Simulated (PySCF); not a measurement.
Match the calculated data to a structure.

- Triplet: lowest triplet excitation (Tamm–Dancoff): 4.46 eV [TDA CAM-B3LYP/def2-SVPD]
- Rotational structure: rotational constants A, B, C: 1.435, 0.908, 0.674 GHz [PBE0-D3(BJ)/def2-SVP]
- Polarisability: 116.4 au [CAM-B3LYP/def2-SVPD]
- NMR, other nuclei: isotropic shieldings of nuclei other than C and H, by class: 126 (1 O) ppm [GIAO KT2/pcSseg-1 (def2-TZVP on In)]
- 1H NMR: chemical shifts (computed TMS as zero) by class: 4.45 (2 H), 1.41 (6 H), 1.31 (4 H), 1.18 (3 H) ppm [GIAO KT2/pcSseg-1 (def2-TZVP on In)]
- 13C NMR: chemical shifts (computed TMS as zero) by class: 67.2 (1 C), 30.5 (1 C), 16.3 (2 C), 14.4 (2 C) ppm [GIAO KT2/pcSseg-1 (def2-TZVP on In)]

The electronic properties come from PySCF, for the isolated species, density fitting. Levels stand in brackets. Geometry: PBE0-D3(BJ)/def2-SVP, one conformer, isolated molecule. Atoms past krypton carry effective core potentials; spin–orbit coupling is left out. NMR classes are plain means over equivalent atoms (diastereotopic ones count apart unless rotation or inversion swaps them), as if these changed places fast.

Question: Which candidate is it?
A. `O=C1C=CC=CC1=O` (o-benzoquinone)
B. `CC(C)=[O]->[In]([CH3])([CH3])[CH3]` (In(OCMe2)Me3)
C. `CC[O][In]([CH2]C)[CH2]C` (InEt2(OEt))

Answer: C. It is `CC[O][In]([CH2]C)[CH2]C`. 6 carbons fall into 4 classes; from least to most shielded: carbon bonded to C, O and 2 H (67.2 ppm), carbon bonded to C and 3 H (30.5 ppm), carbon bonded to C, In and 2 H (16.3 ppm, 2 C, up to 3.6 ppm apart in this geometry), carbon bonded to C and 3 H (14.4 ppm, 2 C). Hydrogen classes from least to most shielded: 2 H on a carbon bonded to C, O and 2 H (4.45 ppm), 6 H on 2 like atoms (carbon bonded to C and 3 H) (1.41 ppm), 4 H on 2 like atoms (carbon bonded to C, In and 2 H) (1.31 ppm, a mean of values up to 0.8 ppm apart in this geometry), 3 H on a carbon bonded to C and 3 H (1.18 ppm, a mean of values up to 0.8 ppm apart in this geometry). The other shieldings belong to: 126 ppm, oxygen bonded to C and In. The optimised geometry has point group C1 and is an asymmetric top. NMR values of atoms bound to In lack the spin–orbit term that these neighbours bring.

The others, at the same levels:
- `CC(C)=[O]->[In]([CH3])([CH3])[CH3]` fails: it has 3 carbon classes against 4; its computed 13C shifts are 207.3 (1 C), 31.3 (2 C), -7.0 (3 C) ppm, 1H shifts are 2.25 (6 H), -0.22 (9 H) ppm and rotational constant A is 1.805 GHz (against 1.435 GHz).
- `O=C1C=CC=CC1=O` fails: it has 4 hydrogens where the 1H data count 15; its computed lowest triplet excitation (Tamm–Dancoff) is 1.64 eV (against 4.46 eV), static isotropic polarisability is 73.9 au (against 116.4 au) and rotational constant A is 3.276 GHz (against 1.435 GHz).

Wall time of the runs: KT2/pcSseg-1 In:def2-TZVP NMR shielding (2 runs, 23 atoms), 66 s to 3.7 min each; PBE0-D3(BJ)/def2-SVP geometry optimisation (3 runs, 12 to 23 atoms), 54 s to 11 min each; TDDFT CAM-B3LYP/def2-SVPD (2 runs, 12 to 23 atoms), 1.9 to 5 min each. They ran on one thread of AMD EPYC or Intel Xeon 6975P-C (where recorded). This isn't a like-for-like benchmark. Some hosts were shared with other jobs, which can slow a run.
